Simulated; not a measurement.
Values are calculated unless marked as measured or tabulated.
The samarium ion Sm+, configuration [Xe] 4f6 6s1.

Code: a radial shooting solver on a logarithmic mesh with Libxc functionals. Model: Dirac Kohn-Sham, revPBE, spin-unpolarised, spherical densities, finite nucleus; open shells fill j = l - 1/2 first; Fermi nuclear charge, rms radius 5.0819 fm.

Energy parts (eV):
part                      energy
total                 -283922.40
kinetic                307819.97
electron-nucleus      -695302.95
Hartree                109997.08
exchange-correlation    -6436.51

Orbitals (lengths in bohr, moments of r in powers of bohr; <r^-3> diverges for s and p1/2; r(max) is where P^2 peaks):
orbital  occ.  eigenvalue (eV)      <r^2>   r(max)  <r^-3>
1s1/2       2        -46633.24  0.0007048  0.01449       -
2s1/2       2        -7621.571    0.01105  0.08231       -
2p1/2       2        -7224.377   0.008049  0.06237       -
2p3/2       4        -6621.576   0.009291  0.06800    8887
3s1/2       2        -1674.177    0.07415   0.2338       -
3p1/2       2        -1503.250    0.06933   0.2209       -
3p3/2       4        -1381.180    0.07653   0.2329    1856
3d3/2       4        -1084.857    0.06157   0.1857   309.5
3d5/2       6        -1058.345    0.06359   0.1891   277.3
4s1/2       2        -337.3173     0.3788   0.5399       -
4p1/2       2        -271.7809     0.4008   0.5457       -
4p3/2       4        -245.0240     0.4406   0.5713   407.7
4d3/2       4        -137.2176     0.5137   0.5831   57.14
4d5/2       6        -132.4398     0.5297   0.5914   50.54
4f5/2       6          -8.6041      1.385   0.6119   6.246
4f7/2       0          -8.0662      1.450   0.6171   6.007
5s1/2       2         -49.2382      2.242    1.263       -
5p1/2       2         -31.7536      2.881    1.384       -
5p3/2       4         -28.2335      3.235    1.460   52.84
6s1/2       1          -8.2868      17.47    3.453       -

The highest occupied level is 6s1/2 at -8.287 eV. The density falls to 0.001 e/bohr^3 at r = 4.54 bohr.

Time and hardware: the run behind this took 0.15 s of wall time on one thread (processor not recorded).
